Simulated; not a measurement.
Isolated molecules relaxed with PBE0-D4/def2-TZVP; ΔE leaves out vibrations. CBS: MP2 limit from def2 TZ/QZ plus the TZ coupled-cluster correction, frozen cores. This one scheme is used for every species, atoms too. Functionals use def2-TZVPP. No spin–orbit coupling; open shells (•) take unrestricted orbitals. Spin–orbit coupling would lower the free atoms: a little for B, C, F, Si. Each species was taken in one conformer, which may not be the lowest.

`B[SiH](F)CC` → B• + 2 C• + F• + 8 H• + Si•  (atomization)

Q: What is ΔE at CCSD(T)/CBS? (An estimate is asked.)

A: Computed: +49.52 eV.

Q: What do these levels give: r2SCAN-D4, B2PLYP, r2SCAN, MP2/def2-TZVPP, SCS-MP2/def2-QZVPP, MP2/CBS(def2)? (An estimate is asked.)

A: The calculation gave: r2SCAN-D4 49.70, B2PLYP 49.10, r2SCAN 49.63, MP2/def2-TZVPP 48.92, SCS-MP2/def2-QZVPP 49.60, MP2/CBS(def2) 50.02 eV.

Largest T1 diagnostic among the species: 0.014.

The D4 term adds +0.39 eV with B3LYP and +0.21 eV with PBE0; it sums over pairs of atoms, weighted by their polarisabilities, and B3LYP, whose exchange is more repulsive, gets the larger term. From PBE to PBE0 (25 % exact exchange), in def2-TZVPP and without D4, ΔE moves by −0.41 eV: exact exchange takes away binding that semilocal exchange gives to molecules. In def2-TZVPP, CCSD(T) changes the Hartree–Fock value by +10.18 eV (the triples alone add +0.50 eV) and MP2 changes it by +10.67 eV; breaking electron pairs costs correlation energy, which Hartree–Fock lacks.

B3LYP here is the variant with VWN-RPA as its local correlation; programs differ in this.

For atomizations the MP2-based limit and the directly extrapolated one differ by several kJ/mol either way, and by 10 to 25 for some Ge, Se and Sn compounds, so smaller differences from it don't rank the levels.

Wall times of runs on species here (13 atoms): PBE0-D4/def2-TZVPP single point, 2.7 s; r2SCAN-D4/def2-TZVPP single point, 4.1 s; MP2/def2-QZVPP single point, 23 s; PBE0-D4/def2-TZVP relaxation, 27 s; CCSD(T)/def2-TZVPP single point, 3.1 min. They ran on 4 threads of Arm Neoverse V2. The hosts were shared, so the times are rough. The program was a development build.
